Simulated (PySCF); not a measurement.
PySCF input file for diselenium (Se2), SMILES [Se]=[Se] (connectivity only; charge and spin as stated), neutral, multiplicity 3, ωB97X/def2-TZVPD. The structure is a stationary point at B3LYP-D3(BJ)/def2-TZVP.

```python
import numpy as np
from pyscf import gto, scf, dft, lo
from pyscf.data import radii
from pyscf.prop.polarizability import uks as pol

mol = gto.M(
    atom='''
    Se    0.00000000    0.00000000   -1.09408863
    Se    0.00000000    0.00000000    1.09408863
    ''',
    basis='def2-TZVPD',
    charge=0,
    spin=2,
    max_memory=1600,
    verbose=4,
)
mf = dft.UKS(mol, xc='wb97x').density_fit(auxbasis='def2-universal-jkfit')
mf.grids.level = 3
mf.conv_tol = 1e-10
mf.max_cycle = 100
mf.kernel()
fine, coarse = mf.grids, dft.Grids(mol).set(level=1).build(with_non0tab=True)
for _ in range(3):  # follow internal instabilities
    mf.grids = coarse
    mo, _, stable, _ = mf.stability(return_status=True, nroots=4)
    mf.grids = fine
    if stable:
        break
    mf.kernel(mf.make_rdm1(mo, mf.mo_occ))
mf.analyze()

# [left out here: the lines that compute and print the populations, bond orders and multipoles]
```

Output:

```
PySCF version 2.14.0

[INPUT] verbose = 4
[INPUT] num. atoms = 2
[INPUT] num. electrons = 68
[INPUT] charge = 0
[INPUT] spin (= nelec alpha-beta = 2S) = 2
[INPUT] symmetry False subgroup None
[INPUT] Mole.unit = angstrom
[INPUT] Symbol           X                Y                Z      unit          X                Y                Z       unit  Magmom
[INPUT]  1 Se     0.000000000000   0.000000000000  -1.094088630000 AA    0.000000000000   0.000000000000  -2.067527866701 Bohr   0.0
[INPUT]  2 Se     0.000000000000   0.000000000000   1.094088630000 AA    0.000000000000   0.000000000000   2.067527866701 Bohr   0.0

nuclear repulsion = 279.560923607953
number of shells = 38
number of NR pGTOs = 224
number of NR cGTOs = 114
basis = def2-TZVPD
ecp = {}


[settings echo left out]
init E= -4801.41227577748
  alpha nocc = 35  HOMO = -0.213845189177628  LUMO = -0.0302475833718203
  beta  nocc = 33  HOMO = -0.383196792794875  LUMO = -0.213845189177632

WARN: HOMO -0.213845189177628 >= LUMO -0.213845189177632

cycle= 1 E= -4803.15423916052  delta_E= -1.74  |g|= 0.305  |ddm|= 1.22
  alpha nocc = 35  HOMO = -0.352538976105878  LUMO = 0.0178176784101698
  beta  nocc = 33  HOMO = -0.407723330357896  LUMO = -0.09465655373533
  HOMO = -0.352538976106  LUMO = -0.0946565537353  gap/eV = 7.01734
cycle= 2 E= -4803.16662228057  delta_E= -0.0124  |g|= 0.233  |ddm|= 0.28
  alpha nocc = 35  HOMO = -0.334718430411076  LUMO = 0.0321596827860731
  beta  nocc = 33  HOMO = -0.383432617812867  LUMO = -0.0741161911142274
  HOMO = -0.334718430411  LUMO = -0.0741161911142  gap/eV = 7.09135
cycle= 3 E= -4803.17484709146  delta_E= -0.00822  |g|= 0.015  |ddm|= 0.115
  alpha nocc = 35  HOMO = -0.334448806246799  LUMO = 0.034741045486915
  beta  nocc = 33  HOMO = -0.378722434597659  LUMO = -0.0682946948346847
  HOMO = -0.334448806247  LUMO = -0.0682946948347  gap/eV = 7.24242
cycle= 4 E= -4803.17517284791  delta_E= -0.000326  |g|= 0.00451  |ddm|= 0.0344
[...]
MO #100 energy= 2.00480262931577   | 2.02506417723201   occ= 0 | 0
MO #101 energy= 2.00480262931579   | 2.02506417723202   occ= 0 | 0
MO #102 energy= 2.57504677289965   | 2.58515569912328   occ= 0 | 0
MO #103 energy= 3.59003269252223   | 3.5952096365587    occ= 0 | 0
MO #104 energy= 3.59003269252225   | 3.59520963655872   occ= 0 | 0
MO #105 energy= 3.61515412039848   | 3.62707817312469   occ= 0 | 0
MO #106 energy= 3.61515958144264   | 3.62708384880924   occ= 0 | 0
MO #107 energy= 3.67279088776228   | 3.68434259883914   occ= 0 | 0
MO #108 energy= 3.67279729480914   | 3.68434834101123   occ= 0 | 0
MO #109 energy= 3.75909140969612   | 3.76358196839096   occ= 0 | 0
MO #110 energy= 3.78230206138532   | 3.78851635288777   occ= 0 | 0
MO #111 energy= 3.78230206138534   | 3.78851635288781   occ= 0 | 0
MO #112 energy= 4.01579424974851   | 4.02967373408089   occ= 0 | 0
MO #113 energy= 6.56693098929434   | 6.58007995383569   occ= 0 | 0
MO #114 energy= 6.86790565715246   | 6.87975322103265   occ= 0 | 0

To work with the spin densities directly, `use mulliken_meta_spin()` only printing them here.

 ** Mulliken spin pop alpha/beta on meta-lowdin orthogonal AOs **
 ** Mulliken Spin Density (per AO)  **
spin_pop of  0 Se 1s       -0.00000
spin_pop of  0 Se 2s       -0.00000
spin_pop of  0 Se 3s        0.00001
spin_pop of  0 Se 4s        0.00770
spin_pop of  0 Se 5s       -0.00014
spin_pop of  0 Se 6s        0.00001
spin_pop of  0 Se 7s       -0.00003
spin_pop of  0 Se 2px       0.00000
spin_pop of  0 Se 2py       0.00000
spin_pop of  0 Se 2pz       0.00000
spin_pop of  0 Se 3px       0.00004
spin_pop of  0 Se 3py       0.00004
spin_pop of  0 Se 3pz      -0.00000
spin_pop of  0 Se 4px       0.50293
spin_pop of  0 Se 4py       0.50293
spin_pop of  0 Se 4pz      -0.00906
spin_pop of  0 Se 5px       0.00215
spin_pop of  0 Se 5py       0.00215
spin_pop of  0 Se 5pz       0.00077
spin_pop of  0 Se 6px       0.00001
spin_pop of  0 Se 6py       0.00001
spin_pop of  0 Se 6pz       0.00006
spin_pop of  0 Se 7px      -0.00007
spin_pop of  0 Se 7py      -0.00007
spin_pop of  0 Se 7pz       0.00006
spin_pop of  0 Se 3dxy     -0.00004
spin_pop of  0 Se 3dyz     -0.00003
spin_pop of  0 Se 3dz^2    -0.00002
spin_pop of  0 Se 3dxz     -0.00003
spin_pop of  0 Se 3dx2-y2   -0.00004
spin_pop of  0 Se 4dxy      0.00004
spin_pop of  0 Se 4dyz     -0.00448
spin_pop of  0 Se 4dz^2     0.00092
spin_pop of  0 Se 4dxz     -0.00448
spin_pop of  0 Se 4dx2-y2    0.00004
spin_pop of  0 Se 5dxy      0.00000
spin_pop of  0 Se 5dyz     -0.00005
spin_pop of  0 Se 5dz^2    -0.00002
spin_pop of  0 Se 5dxz     -0.00005
spin_pop of  0 Se 5dx2-y2    0.00000
spin_pop of  0 Se 6dxy      0.00000
spin_pop of  0 Se 6dyz      0.00001
spin_pop of  0 Se 6dz^2     0.00001
spin_pop of  0 Se 6dxz      0.00001
spin_pop of  0 Se 6dx2-y2    0.00000
spin_pop of  0 Se 7dxy      0.00000
spin_pop of  0 Se 7dyz      0.00001
spin_pop of  0 Se 7dz^2    -0.00000
spin_pop of  0 Se 7dxz      0.00001
spin_pop of  0 Se 7dx2-y2    0.00000
spin_pop of  0 Se 4f-3     -0.00000
spin_pop of  0 Se 4f-2     -0.00000
spin_pop of  0 Se 4f-1     -0.00053
spin_pop of  0 Se 4f+0     -0.00026
spin_pop of  0 Se 4f+1     -0.00053
spin_pop of  0 Se 4f+2     -0.00000
spin_pop of  0 Se 4f+3     -0.00000
spin_pop of  1 Se 1s       -0.00000
spin_pop of  1 Se 2s       -0.00000
spin_pop of  1 Se 3s        0.00001
spin_pop of  1 Se 4s        0.00770
spin_pop of  1 Se 5s       -0.00014
spin_pop of  1 Se 6s        0.00001
spin_pop of  1 Se 7s       -0.00003
spin_pop of  1 Se 2px       0.00000
spin_pop of  1 Se 2py       0.00000
spin_pop of  1 Se 2pz       0.00000
spin_pop of  1 Se 3px       0.00004
spin_pop of  1 Se 3py       0.00004
spin_pop of  1 Se 3pz      -0.00000
spin_pop of  1 Se 4px       0.50293
spin_pop of  1 Se 4py       0.50293
spin_pop of  1 Se 4pz      -0.00906
spin_pop of  1 Se 5px       0.00215
spin_pop of  1 Se 5py       0.00215
spin_pop of  1 Se 5pz       0.00077
spin_pop of  1 Se 6px       0.00001
spin_pop of  1 Se 6py       0.00001
spin_pop of  1 Se 6pz       0.00006
spin_pop of  1 Se 7px      -0.00007
spin_pop of  1 Se 7py      -0.00007
spin_pop of  1 Se 7pz       0.00006
spin_pop of  1 Se 3dxy     -0.00004
spin_pop of  1 Se 3dyz     -0.00003
spin_pop of  1 Se 3dz^2    -0.00002
spin_pop of  1 Se 3dxz     -0.00003
spin_pop of  1 Se 3dx2-y2   -0.00004
spin_pop of  1 Se 4dxy      0.00004
spin_pop of  1 Se 4dyz     -0.00448
spin_pop of  1 Se 4dz^2     0.00092
spin_pop of  1 Se 4dxz     -0.00448
spin_pop of  1 Se 4dx2-y2    0.00004
spin_pop of  1 Se 5dxy      0.00000
spin_pop of  1 Se 5dyz     -0.00005
spin_pop of  1 Se 5dz^2    -0.00002
spin_pop of  1 Se 5dxz     -0.00005
spin_pop of  1 Se 5dx2-y2    0.00000
spin_pop of  1 Se 6dxy      0.00000
spin_pop of  1 Se 6dyz      0.00001
spin_pop of  1 Se 6dz^2     0.00001
spin_pop of  1 Se 6dxz      0.00001
spin_pop of  1 Se 6dx2-y2    0.00000
spin_pop of  1 Se 7dxy      0.00000
spin_pop of  1 Se 7dyz      0.00001
spin_pop of  1 Se 7dz^2    -0.00000
spin_pop of  1 Se 7dxz      0.00001
spin_pop of  1 Se 7dx2-y2    0.00000
spin_pop of  1 Se 4f-3     -0.00000
spin_pop of  1 Se 4f-2     -0.00000
spin_pop of  1 Se 4f-1     -0.00053
spin_pop of  1 Se 4f+0     -0.00026
spin_pop of  1 Se 4f+1     -0.00053
spin_pop of  1 Se 4f+2     -0.00000
spin_pop of  1 Se 4f+3     -0.00000
 ** Mulliken Spin Density (per atom)  **
spin density of  0 Se =      1.00000
spin density of  1 Se =      1.00000
 ** Mulliken pop alpha/beta on meta-lowdin orthogonal AOs **
 ** Mulliken pop       alpha | beta **
pop of  0 Se 1s        0.99998 | 0.99998
pop of  0 Se 2s        0.99981 | 0.99981
pop of  0 Se 3s        0.99937 | 0.99936
pop of  0 Se 4s        0.94296 | 0.93527
pop of  0 Se 5s        0.00305 | 0.00320
pop of  0 Se 6s        0.00084 | 0.00083
pop of  0 Se 7s        0.00029 | 0.00032
pop of  0 Se 2px       0.99999 | 0.99999
pop of  0 Se 2py       0.99999 | 0.99999
pop of  0 Se 2pz       0.99999 | 0.99999
pop of  0 Se 3px       0.99992 | 0.99988
pop of  0 Se 3py       0.99992 | 0.99988
pop of  0 Se 3pz       0.99988 | 0.99988
pop of  0 Se 4px       0.99510 | 0.49216
pop of  0 Se 4py       0.99510 | 0.49216
pop of  0 Se 4pz       0.54137 | 0.55043
pop of  0 Se 5px       0.00230 | 0.00015
pop of  0 Se 5py       0.00230 | 0.00015
pop of  0 Se 5pz       0.00494 | 0.00417
pop of  0 Se 6px       0.00019 | 0.00018
pop of  0 Se 6py       0.00019 | 0.00018
pop of  0 Se 6pz       0.00015 | 0.00009
pop of  0 Se 7px       0.00007 | 0.00014
pop of  0 Se 7py       0.00007 | 0.00014
pop of  0 Se 7pz       0.00029 | 0.00022
pop of  0 Se 3dxy      0.99993 | 0.99997
pop of  0 Se 3dyz      0.99993 | 0.99995
pop of  0 Se 3dz^2     0.99991 | 0.99993
pop of  0 Se 3dxz      0.99993 | 0.99995
pop of  0 Se 3dx2-y2    0.99993 | 0.99997
pop of  0 Se 4dxy      0.00006 | 0.00002
pop of  0 Se 4dyz      0.00207 | 0.00655
pop of  0 Se 4dz^2     0.00638 | 0.00546
pop of  0 Se 4dxz      0.00207 | 0.00655
pop of  0 Se 4dx2-y2    0.00006 | 0.00002
pop of  0 Se 5dxy      0.00001 | 0.00000
pop of  0 Se 5dyz      0.00004 | 0.00009
pop of  0 Se 5dz^2     0.00007 | 0.00008
pop of  0 Se 5dxz      0.00004 | 0.00009
pop of  0 Se 5dx2-y2    0.00001 | 0.00000
pop of  0 Se 6dxy      0.00000 | 0.00000
pop of  0 Se 6dyz      0.00009 | 0.00008
pop of  0 Se 6dz^2     0.00003 | 0.00002
pop of  0 Se 6dxz      0.00009 | 0.00008
pop of  0 Se 6dx2-y2    0.00000 | 0.00000
pop of  0 Se 7dxy      0.00000 | 0.00000
pop of  0 Se 7dyz      0.00007 | 0.00005
pop of  0 Se 7dz^2     0.00003 | 0.00003
pop of  0 Se 7dxz      0.00007 | 0.00005
pop of  0 Se 7dx2-y2    0.00000 | 0.00000
pop of  0 Se 4f-3      0.00000 | 0.00000
pop of  0 Se 4f-2      0.00000 | 0.00000
pop of  0 Se 4f-1      0.00025 | 0.00078
pop of  0 Se 4f+0      0.00067 | 0.00092
pop of  0 Se 4f+1      0.00025 | 0.00078
pop of  0 Se 4f+2      0.00000 | 0.00000
pop of  0 Se 4f+3      0.00000 | 0.00000
pop of  1 Se 1s        0.99998 | 0.99998
pop of  1 Se 2s        0.99981 | 0.99981
pop of  1 Se 3s        0.99937 | 0.99936
pop of  1 Se 4s        0.94296 | 0.93527
pop of  1 Se 5s        0.00305 | 0.00320
pop of  1 Se 6s        0.00084 | 0.00083
pop of  1 Se 7s        0.00029 | 0.00032
pop of  1 Se 2px       0.99999 | 0.99999
pop of  1 Se 2py       0.99999 | 0.99999
pop of  1 Se 2pz       0.99999 | 0.99999
pop of  1 Se 3px       0.99992 | 0.99988
pop of  1 Se 3py       0.99992 | 0.99988
pop of  1 Se 3pz       0.99988 | 0.99988
pop of  1 Se 4px       0.99510 | 0.49216
pop of  1 Se 4py       0.99510 | 0.49216
pop of  1 Se 4pz       0.54137 | 0.55043
pop of  1 Se 5px       0.00230 | 0.00015
pop of  1 Se 5py       0.00230 | 0.00015
pop of  1 Se 5pz       0.00494 | 0.00417
pop of  1 Se 6px       0.00019 | 0.00018
pop of  1 Se 6py       0.00019 | 0.00018
pop of  1 Se 6pz       0.00015 | 0.00009
pop of  1 Se 7px       0.00007 | 0.00014
pop of  1 Se 7py       0.00007 | 0.00014
pop of  1 Se 7pz       0.00029 | 0.00022
pop of  1 Se 3dxy      0.99993 | 0.99997
pop of  1 Se 3dyz      0.99993 | 0.99995
pop of  1 Se 3dz^2     0.99991 | 0.99993
pop of  1 Se 3dxz      0.99993 | 0.99995
pop of  1 Se 3dx2-y2    0.99993 | 0.99997
pop of  1 Se 4dxy      0.00006 | 0.00002
pop of  1 Se 4dyz      0.00207 | 0.00655
pop of  1 Se 4dz^2     0.00638 | 0.00546
pop of  1 Se 4dxz      0.00207 | 0.00655
pop of  1 Se 4dx2-y2    0.00006 | 0.00002
pop of  1 Se 5dxy      0.00001 | 0.00000
pop of  1 Se 5dyz      0.00004 | 0.00009
pop of  1 Se 5dz^2     0.00007 | 0.00008
pop of  1 Se 5dxz      0.00004 | 0.00009
pop of  1 Se 5dx2-y2    0.00001 | 0.00000
pop of  1 Se 6dxy      0.00000 | 0.00000
pop of  1 Se 6dyz      0.00009 | 0.00008
pop of  1 Se 6dz^2     0.00003 | 0.00002
pop of  1 Se 6dxz      0.00009 | 0.00008
pop of  1 Se 6dx2-y2    0.00000 | 0.00000
pop of  1 Se 7dxy      0.00000 | 0.00000
pop of  1 Se 7dyz      0.00007 | 0.00005
pop of  1 Se 7dz^2     0.00003 | 0.00003
pop of  1 Se 7dxz      0.00007 | 0.00005
pop of  1 Se 7dx2-y2    0.00000 | 0.00000
pop of  1 Se 4f-3      0.00000 | 0.00000
pop of  1 Se 4f-2      0.00000 | 0.00000
pop of  1 Se 4f-1      0.00025 | 0.00078
pop of  1 Se 4f+0      0.00067 | 0.00092
pop of  1 Se 4f+1      0.00025 | 0.00078
pop of  1 Se 4f+2      0.00000 | 0.00000
pop of  1 Se 4f+3      0.00000 | 0.00000
In total            35.00000 | 33.00000
 [note: PySCF takes these on meta-Lowdin orbitals]
 ** Mulliken atomic charges   ( Nelec_alpha | Nelec_beta ) **
charge of  0Se =      0.00000  (    17.50000     16.50000 )
charge of  1Se =     -0.00000  (    17.50000     16.50000 )
Dipole moment(X, Y, Z, Debye):  0.00000,  0.00000, -0.00000
Mulliken charges [ 0. -0.] spin [1. 1.]
lowdin charges [ 0. -0.] spin [1. 1.]
meta_lowdin charges [ 0. -0.] spin [1. 1.]
bond order Se1-Se2: Mayer 1.953, Wiberg (Lowdin) 3.508
dipole / D [ 0.  0. -0.] traceless quadrupole (Buckingham) / D A [[-1.7766 -0.      0.    ]
 [-0.     -1.7766 -0.    ]
 [ 0.     -0.      3.5532]]
ESP charges [ 0. -0.]
Isotropic polarizability 57.6948220048
Polarizability anisotropy 43.4717249502
```

Self-consistency was reached.

Cost: very roughly 60 core-seconds.
